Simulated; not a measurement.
Values are calculated unless marked as measured or tabulated.
How relativity changes the ionisation of the neptunium ion Np+ ([Rn] 5f4 6d1 7s1) to Np2+ ([Rn] 5f5). Spin-unpolarised spherical Kohn-Sham, BLYP, point nucleus unless stated (finite: rms radius 5.7436 fm), a radial shooting solver on a logarithmic mesh with Libxc functionals. A level marked "c x" has the speed of light scaled by that factor and shares open shells by 2j + 1; other Dirac levels either fill j = l - 1/2 first or share by 2j + 1.

| level | E(Np+) (hartree) | E(Np2+) (hartree) | IE (eV) | HOMO | <r> HOMO (bohr) |
|---|---|---|---|---|---|
| non-rel. | -26336.3176 | -26336.1792 | 3.765 | 7s | 4.238 |
| scalar-rel. | -28768.3632 | -28767.9863 | 10.257 | 6d | 2.937 |
| scalar-rel., finite nucleus | -28749.3211 | -28748.9449 | 10.235 | 6d | 2.936 |
| Dirac, 2j+1 shares | -28880.4953 | -28880.1116 | 10.442 | 6d5/2 | 3.005 |
| Dirac, low j first | -28880.5894 | -28880.2051 | 10.457 | 6d3/2 | 2.875 |
| Dirac, 2j+1 shares, finite nucleus | -28861.0632 | -28860.6802 | 10.420 | 6d5/2 | 3.005 |
| Dirac, c x 1.5 | -27299.8036 | -27299.5609 | 6.605 | 6d5/2 | 2.873 |
| Dirac, c x 5 | -26415.2989 | -26415.1514 | 4.015 | 7s1/2 | 4.220 |
| Dirac, c x 100 | -26336.5134 | -26336.3750 | 3.766 | 7s1/2 | 4.237 |

NIST Atomic Spectra Database: 11.5 eV (semi-empirical). The relativistic part of the total energy of Np+ is -2525 hartree (Dirac, 2j+1 shares, finite nucleus), 9.6 % of the non-relativistic value. Spin polarisation and multiplet splitting of open shells are left out at every level.

Beside tabulated values, note that relativity, absent from the non-relativistic runs, is large for the heavy elements, and spin-unpolarised runs miss the spin-polarisation part of the exchange energy of open shells, and scalar-relativistic runs lack spin-orbit coupling.

Cost: 18 timed runs behind this took 0.09 to 0.15 s of wall time each (median 0.14 s), on one thread (processor not recorded).
